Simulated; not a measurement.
Values are calculated unless marked as measured or tabulated.
Al+, 12 electrons, occupied as [Ne] 3s2.

Level of theory: non-relativistic Kohn-Sham, LDA (Slater exchange, Perdew-Wang correlation), spin-polarised, spherical densities, point nucleus (a radial shooting solver on a logarithmic mesh with Libxc functionals).

Energy parts (eV):
total: -6560.562
kinetic: 6543.367
electron-nucleus: -15597.547
Hartree: 2963.026
exchange-correlation: -469.408

Orbitals (lengths in bohr, moments of r in powers of bohr; r(max) is where P^2 peaks):
| orbital | occ. | eigenvalue (eV) | r(max) | <1/r> | <r^4> |
|---|---|---|---|---|---|
| 1s | 2 | -1509.392 | 0.07897 | 12.53 | 0.001004 |
| 2s | 2 | -115.4313 | 0.4995 | 2.322 | 0.4286 |
| 2p | 6 | -78.1412 | 0.4278 | 2.207 | 0.4962 |
| 3s | 2 | -14.8900 | 2.002 | 0.5694 | 69.27 |

The highest occupied level is 3s at -14.890 eV. Virial ratio -V/T = 2.00263. The electron density at the nucleus is 1394 e/bohr^3. For comparison, the ionisation energy in NIST's Atomic Spectra Database is 18.829 eV (measured). In exact Kohn-Sham theory the highest level is minus the ionisation energy, but local and semilocal functionals leave it too shallow, through self-interaction and a potential that decays too fast; potentials with the right tail come closer.

Timing: the run behind this took 0.11 s of wall time on one thread (processor not recorded).
